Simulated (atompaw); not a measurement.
## Logarithmic derivatives: Mo (Z = 42), PAW (atompaw)

Mo (Z = 42), PAW, made with atompaw 4.2.0.5 (PBE, scalar-relativistic). Core [Ar] 3d10, reference 4s2 4p6 4d5 5s0 5p1. Waves: 4s (bound): rc 1.70 bohr; 5s (bound, empty): rc 2.45 bohr; 4p (bound): rc 2.00 bohr; 5p (bound): rc 2.45 bohr; 4d (bound): rc 2.45 bohr; 4d channel at 3.6 Ry: rc 2.45 bohr. Local part: bessel scheme, radius 1.70 bohr. Core correction: smooth core density matched at 1.30 bohr. Augmentation charge: sinc compensation charge, radius 2.00 bohr; PAW radius 2.45 bohr; waves and projectors: custom rrkj vanderbiltortho.

The phase is arctan(r·u′/u) with u = r·R(r), unwrapped; energies in Ry, scanned from -7 to 5 Ry. A pole is an energy at which the radial function vanishes at the test radius. The pseudo phase is shifted by a multiple of π to meet the all-electron one at the reference energy, and phase errors are pseudo minus all-electron; the curves can meet again beyond the range given. Levels narrower than the energy grid can be missing from the lists of poles.

Task: For each channel, where are the poles, and over which energies does the pseudopotential scatter like the atom?

Result:

```
channel  radius (bohr)  reference energy (Ry)  poles, all-electron  poles, pseudo  unbroken range about the reference energy with phases within 0.05 rad  phase error 1 Ry above the reference energy (rad)
      s           2.47                  -0.37          -4.77, 3.35    -4.77, 2.75                                                              below 2.9                                             -0.022
      p           2.47                  -0.13          -2.78, 4.71    -2.78, 4.87                                                        the whole range                                             +0.004
      d           2.47                  -0.37                 0.29           0.28                                                        the whole range                                             -0.005
```

Phases in the s channel:

| E (Ry) | all-electron | pseudo |
| --- | --- | --- |
| -7.00 | 1.396 | 1.395 |
| -6.76 | 1.392 | 1.390 |
| -6.52 | 1.386 | 1.384 |
| -6.28 | 1.380 | 1.378 |
| -6.04 | 1.372 | 1.370 |
| -5.80 | 1.362 | 1.360 |
| -5.56 | 1.348 | 1.346 |
| -5.32 | 1.323 | 1.320 |
| -5.08 | 1.247 | 1.244 |
| -4.84 | -1.289 | -1.290 |
| -4.60 | -1.694 | -1.695 |
| -4.36 | -1.739 | -1.741 |
| -4.12 | -1.762 | -1.764 |
| -3.88 | -1.778 | -1.780 |
| -3.64 | -1.792 | -1.794 |
| -3.40 | -1.806 | -1.808 |
| -3.16 | -1.820 | -1.823 |
| -2.92 | -1.835 | -1.838 |
| -2.68 | -1.853 | -1.855 |
| -2.44 | -1.872 | -1.875 |
| -2.20 | -1.895 | -1.898 |
| -1.96 | -1.923 | -1.925 |
| -1.72 | -1.956 | -1.959 |
| -1.48 | -1.998 | -2.001 |
| -1.24 | -2.054 | -2.056 |
| -1.00 | -2.128 | -2.130 |
| -0.76 | -2.234 | -2.235 |
| -0.52 | -2.392 | -2.392 |
| -0.28 | -2.637 | -2.637 |
| -0.04 | -3.005 | -3.009 |
| 0.20 | -3.454 | -3.466 |
| 0.44 | -3.839 | -3.858 |
| 0.68 | -4.099 | -4.122 |
| 0.92 | -4.267 | -4.292 |
| 1.16 | -4.379 | -4.405 |
| 1.40 | -4.458 | -4.486 |
| 1.64 | -4.516 | -4.546 |
| 1.88 | -4.561 | -4.593 |
| 2.12 | -4.597 | -4.632 |
| 2.36 | -4.627 | -4.665 |
| 2.60 | -4.652 | -4.695 |
| 2.84 | -4.674 | -4.722 |
| 3.08 | -4.693 | -4.748 |
| 3.32 | -4.710 | -4.775 |
| 3.56 | -4.727 | -4.803 |
| 3.80 | -4.742 | -4.833 |
| 4.04 | -4.757 | -4.868 |
| 4.28 | -4.771 | -4.911 |
| 4.52 | -4.786 | -4.967 |
| 4.76 | -4.800 | -5.047 |
| 5.00 | -4.816 | -5.173 |

Timing: the atompaw run behind this took 9.5 s on one thread (processor not recorded).
